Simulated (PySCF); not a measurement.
Species: C2H8Ge2Si.
SMILES with atom numbers: `[CH:1]#[C:2][GeH2:3][GeH2:4][SiH3:5]` (hydrogens: H6 on C1; H7, H8 on Ge3; H9, H10 on Ge4; H11, H12, H13 on Si5)

Structure used (GFN2-xTB), in Å, numbered top down from 1:
```xyz
13
C2H8Ge2Si angstrom
C      3.0130    1.0627   -0.3252
C      2.2814    0.1156   -0.4490
Ge     1.0577   -1.3349   -0.5834
Ge    -1.0356   -0.8068    0.4602
Si    -2.0928    1.2223   -0.0626
H      3.6708    1.8796   -0.2265
H      0.9747   -1.6212   -2.0663
H      1.8011   -2.5163   -0.0040
H     -1.9345   -2.0063    0.2223
H     -0.7902   -0.9595    1.9492
H     -3.2915    1.3955    0.7577
H     -1.1783    2.3372    0.1834
H     -2.4803    1.2325   -1.4743
```

The closed-shell SCF was solved with PySCF and density fitting under several settings on one GFN2-xTB geometry (grid level 2 and gas phase unless stated).

```
                                                                                  settings  basis functions  SCF cycles      E (Eh)  HOMO (eV)  LUMO (eV)  dipole (D)
                                                                             PBE0/pcSseg-1              180          12  -4523.2449      -7.82      -0.47        0.87
                                                                         wB97X-D/def2-SVPD              204          13  -4523.8789      -9.55       1.10        0.87
                                                 PBE0/def2-SVPD, IEF-PCM dimethylsulfoxide              204          11  -4523.0403      -7.80      -0.44        1.14
BHandHLYP/pcSseg-1, IEF-PCM acetonitrile, fitting basis def2-qzvpp-jkfit, start guess atom              180           9  -4523.8931      -8.77       0.59        1.21
                                                       X3LYP/ANO-RCC-VDZP, start guess sap              140          11  -4497.8101      -7.45      -0.50        0.96
                                                      CAM-B3LYP/def2-SVP, start guess atom              150          10  -4523.9653      -8.93       0.75        0.86
                                             OPBE/pcSseg-0, IEF-PCM methanol, grid level 4               97          11  -4520.2688      -7.05      -1.15        0.98
                    PBE0/def2-SVPD, fitting basis def2-universal-jkfit, level shift 0.3 Eh              204          13  -4523.0363      -7.78      -0.53        0.86
```

Task: Estimate the row for these settings: PW91/pcSseg-1, start guess sap.

Result: 
```json
{"settings": "PW91/pcSseg-1, start guess sap", "basis functions": "180", "SCF cycles": "13", "E (Eh)": "-4524.2679", "HOMO (eV)": "-6.72", "LUMO (eV)": "-1.33", "dipole (D)": "0.86"}
```

Task: Over all rows, what range does the HOMO–LUMO gap span?

Result: From 5.39 eV (PW91/pcSseg-1, start guess sap) to 10.65 eV (wB97X-D/def2-SVPD). The functional of the narrowest has no exact exchange, that of the widest range-separated exact exchange.

Task: And the dipole moment?

Result: From 0.86 D to 1.21 D; the largest is 1.41 times the smallest, and the median is 0.87 D.

Task: Compare two rows with the functional PBE0: PBE0/pcSseg-1 and PBE0/def2-SVPD, fitting basis def2-universal-jkfit, level shift 0.3 Eh. Which energy is lower, and by how much?

Result: PBE0/pcSseg-1 (180 functions) lies 0.2086 Eh or 131 kcal/mol below PBE0/def2-SVPD, fitting basis def2-universal-jkfit, level shift 0.3 Eh (204 functions). The smaller set gives the lower energy; the two sets aren't nested, so the variational bound doesn't order them by size.

wB97X-D ran without the empirical dispersion term, which would shift the total energy alone. Cycle counts include a coarse-grid stage where the run had one. ANO-RCC sets were contracted for a scalar-relativistic Hamiltonian, but ran non-relativistically here. The structure is a single GFN2-xTB conformer; no vibrational corrections.

Cost: 9 timed runs behind this (inputs of 13 atoms) took 16 to 69 s of wall time each (median 37 s), on one thread of Arm Neoverse N1 or Arm Neoverse V1. Among them: OPBE/pcSseg-0 NMR shielding, 16 s; BHandHLYP/pcSseg-1 NMR shielding, 22 s; TDDFT PW91/pcSseg-1, 37 s; X3LYP/ANO-RCC-VDZP NMR shielding, 40 s; TDDFT wB97X-D/def2-SVPD, 57 s; PBE0/pcSseg-1 NMR shielding, 69 s. The times give a sense of scale, and aren't a controlled comparison. The hosts were shared with other jobs, which can slow a run.
